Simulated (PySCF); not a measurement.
# UHF on Cf(92+) (californium, charge +92)

Configuration: [He] 2s2 2p2, high-spin 3P determinant. All numbers are calculated (PySCF 2.14, the spin-free X2C one-electron Hamiltonian (Gaussian nucleus), in an uncontracted even-tempered set (18 s from 86 bohr⁻², ratio 2.2; 13 p from 110 bohr⁻², ratio 2.2; 5 d from 410 bohr⁻², ratio 2.4; 5 f from 610 bohr⁻², ratio 2.4; 4 g from 910 bohr⁻², ratio 2.4)).

| Quantity | Value |
| --- | --- |
| Total energy | -16418.474510 hartree |
| One-electron energy | -16818.1288 hartree |
| Hartree (Coulomb) energy | 546.8676 hartree |
| Exchange energy | -147.2133 hartree |
| ⟨S²⟩ | 2.0000 |
| ⟨L²⟩ | 2.000 |
| Sum of ⟨r⟩ | 0.2147 bohr |
| Sum of ⟨r²⟩ | 0.01163 bohr² |
| Traceless quadrupole moment −½Σ⟨3z² − r²⟩ along its main axis | 0.00106 e·bohr² |

```csv
shell,electrons,mean orbital energy (eV),"rms radius, mean of both spins (bohr)"
1s α,1,-148305.3,0.0138
1s β,1,-148215.9,0.0138
2s α,1,-37175.5,0.0545
2s β,1,-36986.4,0.0545
2p α,2,-32605.7,0.0516
```

Spin-orbit coupling is strong in this species (close to jj coupling), so the high-spin LS determinant is a model state, not a physical level.

Densities and radii are taken from the X2C orbitals without a picture-change correction, which distorts them close to the nucleus.

Spin-orbit constants ζ (cm⁻¹) from the X2C one-electron operator on these orbitals: bare nucleus, nucleus screened by l(l+1)(2l+1)/3 electrons, and screened by the Breit-Pauli mean field of the electrons.

| shell | bare | screened nucleus | mean field |
| --- | --- | --- | --- |
| 2p | 26220000 | 25680000 | 25620000 |

To first order the Landé constant is A = 12810000 cm⁻¹, so the lowest level has J = 0 and lies 3180 eV below the centre of the term. This holds in LS coupling only, and this species is close to jj coupling.
